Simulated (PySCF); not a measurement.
NMR parameters of SnCl2(NHtBu)2

SnCl2(NHtBu)2, C8H20Cl2N2Sn.

Bonds: Sn1-Cl2, Sn1-Cl3, Sn1-N4, Sn1-N19, N4-C5, C5-C6, C5-C7, C5-C8, N19-C20, C20-C21, C20-C22, C20-C23. N4 carries H9; C6 carries H10, H11, H12; C7 carries H13, H14, H15; C8 carries H16, H17, H18; N19 carries H24; C21 carries H25, H26, H27; C22 carries H28, H29, H30; C23 carries H31, H32, H33.

GIAO calculations in PySCF 2.14.0 with density-fitted response routines on the PBE0-D3(BJ)/def2-SVP structure: isolated species, scalar relativity only through the core potential, equivalent atoms averaged; basis pcSseg-1 (def2-TZVP on Sn).

Task: Give the isotropic shieldings (ppm) with PBE0, wB97X-D.

Result: 
```
                                                                  atoms                             environment   PBE0  wB97X-D
                                                                Cl2/Cl3                   chlorine bonded to Sn    818      837
                                                                 N4/N19             nitrogen bonded to C, Sn, H  163.7    170.2
                                                                 C5/C20                 carbon bonded to 3 C, N  131.5    132.6
                                                   C6/C7/C8/C21/C22/C23                 carbon bonded to C, 3 H  149.0    149.0
H10/H11/H12/H13/H14/H15/H16/H17/H18/H25/H26/H27/H28/H29/H30/H31/H32/H33        hydrogen on a carbon bonded to C  29.97    30.10
                                                                 H9/H24  hydrogen on a nitrogen bonded to C, Sn  30.47    30.73
                                                     HOMO–LUMO gap (eV)                                       –   5.37     8.94
```

Task: And the chemical shifts, against references computed in the same way?

Result: 
```
                                                                  atoms  nucleus, reference   PBE0  wB97X-D
                                                                Cl2/Cl3           35Cl, HCl    125      102
                                                                 N4/N19            15N, NH3  101.9     93.8
                                                                 C5/C20            13C, TMS   52.9     52.0
                                                   C6/C7/C8/C21/C22/C23            13C, TMS   35.4     35.6
H10/H11/H12/H13/H14/H15/H16/H17/H18/H25/H26/H27/H28/H29/H30/H31/H32/H33             1H, TMS   1.30     1.28
                                                                 H9/H24             1H, TMS   0.80     0.65
```

Task: Which part of the shielding of Cl2/Cl3 depends on the functional?

Result: Diamagnetic: PBE0 1151, wB97X-D 1152 ppm; paramagnetic: PBE0 -334, wB97X-D -315 ppm. The diamagnetic part, set mainly by inner electrons, hardly moves; the paramagnetic part goes with low-lying magnetically allowed excitations and carries the spread.

Sn is described by an effective core potential, so it has no shielding of its own here; spin–orbit effects on the atoms bonded to it, which can be large, are absent, and the values of these neighbours are rough. The averaged Cl atoms aren't alike in the static structure (σ from 803 to 833 ppm); the average presumes fast exchange among these sites. Experimental scales use liquid or dissolved standards, which lie at an offset from isolated NH3 (liquid NH3: subtract about 20 ppm).

Wall time of the runs with 33 atoms in the input: wB97X-D/pcSseg-1 Sn:def2-TZVP NMR shielding, 5.6 min; PBE0/pcSseg-1 Sn:def2-TZVP NMR shielding, 5.9 min. They ran on 2 threads of Intel Xeon Platinum 8259CL. The times give a sense of scale, and aren't a controlled comparison. The hosts were shared, so the times are rough.
